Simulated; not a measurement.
Starting geometry of a relaxation: LiO4, start arrangement: trapezoid, atoms in the order O-O-O-O-Li.

```xyz
5

O     -1.5010    -0.5223     0.0000
O     -0.7505     0.7835     0.0000
O      0.0000    -0.5223     0.0000
O      0.7505     0.7835     0.0000
Li     1.5010    -0.5223     0.0000
```
Charge 0, spin multiplicity 2.

Calculation: B3LYP (VWN5)-D3(BJ)/def2-TZVP, unrestricted.

After 27 energy evaluations the energy has fallen by 931.0 kJ/mol and the atoms rearrange to a network that is planar, 5 bonds (1 Li with 3 neighbours, 1 O with 1 neighbour, 3 O with 2 neighbours). Against the start: No longer counted as bonds: O1–O2 (1.51 → 4.32 Å), O2–O3 (1.51 → 3.46 Å), O3–O4 (1.51 → 3.74 Å). Newly counted as bonds: O2–Li5 (2.60 → 1.79 Å). The end point (Cs): minimum.

Final geometry:
```xyz
5

O     -1.9813    -1.7293     0.0000
O      0.5085     1.7973     0.0000
O     -0.8115    -1.4002     0.0000
O      1.7434     1.3270     0.0000
Li     0.5410     0.0053     0.0000
```

Another start of this set ends 3.00 kJ/mol lower at this level (planar, 6 bonds (1 Li with 4 neighbours, 4 O with 2 neighbours); C2v). <S²> is 1.76 against 0.75 for a pure state, so the energy is that of a mixture of spin states. The multiplicity was held at 2; other spin states were not compared, and one may lie lower. Bonds are judged by distance (1.2 times the sum of covalent radii, 1.32 for bridging hydrogen, 1.5 where pieces are held stiffly; atoms across a flat four-ring of two O, N, S or halogen bridges, and doubly bridged s-block atoms, are not joined).
